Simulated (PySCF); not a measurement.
C₂H₆BF₃OSi.
SMILES with atom numbers: `[F:1][C:2]([F:3])([F:4])[O:5][BH:6][CH2:7][SiH3:8]` (hydrogens: H9 on B6; H10, H11 on C7; H12, H13, H14 on Si8)

Computed with PySCF at CAM-B3LYP/def2-SVPD, non-relativistic, on one gas-phase PBE0-D3(BJ)/def2-SVP geometry that isn't relaxed in the solvent. The solvent is an IEF-PCM continuum (Bondi radii, 1.10 Å for H, scaled by 1.2), and excitations are vertical TDDFT with non-equilibrium linear response and a frozen core. Only the electrostatic response of the medium enters.

Gas-phase singlets (H = HOMO, L = LUMO):

```csv
state,E (eV),λ (nm),f,leading configurations
S1,6.650,186,0.020,"H→L 79%, H-3→L 14%"
S2,7.676,162,0.114,"H-1→L 77%, H-3→L 10%"
S3,7.995,155,0.000,H-2→L 87%
S4,8.456,147,0.102,"H-3→L 59%, H-1→L 12%"
S5,8.614,144,0.028,H→L+1 75%
```

Question: How does the list change in chloroform (ε = 4.711)?

Answer: 
```csv
state,E (eV),λ (nm),f,leading configurations,change by rank (eV)
S1,6.636,187,0.030,"H→L 78%, H-3→L 14%",-0.014
S2,7.607,163,0.150,"H-1→L 76%, H-3→L 11%",-0.069
S3,7.969,156,0.000,H-2→L 88%,-0.026
S4,8.405,148,0.160,"H-3→L 61%, H-1→L 14%",-0.051
S5,8.617,144,0.037,"H→L+1 72%, H→L+3 9%",+0.003
```

Question: How do the frontier levels move from gas to chloroform?

Answer: 
```tsv
orbital	gas (eV)	solvent (eV)	change (eV)	Löwdin shares, gas	Löwdin shares, solvent
LUMO+2	1.47	1.63	+0.16	Si8 47 %, H12 13 %, H14 12 %, C7 7 %	Si8 47 %, H12 12 %, H14 12 %, H13 6 %
LUMO+1	0.91	1.05	+0.14	B6 40 %, Si8 17 %, H10 8 %, C7 6 %	B6 42 %, Si8 14 %, O5 6 %, H10 5 %
LUMO	0.03	0.22	+0.19	B6 37 %, O5 15 %, Si8 13 %, C7 13 %	B6 37 %, O5 15 %, Si8 13 %, C7 13 %
HOMO	-10.63	-10.44	+0.19	C7 28 %, B6 18 %, Si8 16 %, H13 12 %	C7 29 %, B6 18 %, Si8 17 %, H13 12 %
HOMO-1	-11.04	-10.82	+0.22	Si8 30 %, C7 26 %, H14 13 %, H12 9 %	Si8 30 %, C7 26 %, H14 12 %, H12 10 %
HOMO-2	-11.14	-10.94	+0.20	Si8 37 %, H12 24 %, H14 21 %, C7 8 %	Si8 37 %, H12 23 %, H14 22 %, C7 8 %
HOMO-3	-11.63	-11.46	+0.17	Si8 21 %, H13 17 %, B6 16 %, H9 14 %	Si8 20 %, B6 16 %, H13 16 %, H9 14 %
```

The HOMO–LUMO gap goes from 10.66 to 10.65 eV.

Shape of the structure used: `[F:1][C:2]([F:3])([F:4])[O:5][BH:6][CH2:7][SiH3:8]`: F1–C2–O5–B6 -63°, C2–O5–B6–C7 -4°, O5–B6–C7–Si8 -100°.

Of two timed runs behind this (TDDFT CAM-B3LYP/def2-SVPD; inputs of 14 atoms), the shorter needed 53 s of wall time and the longer 5.5 min, on one thread of Arm Neoverse V2. The hosts were shared with other jobs, which can slow a run.
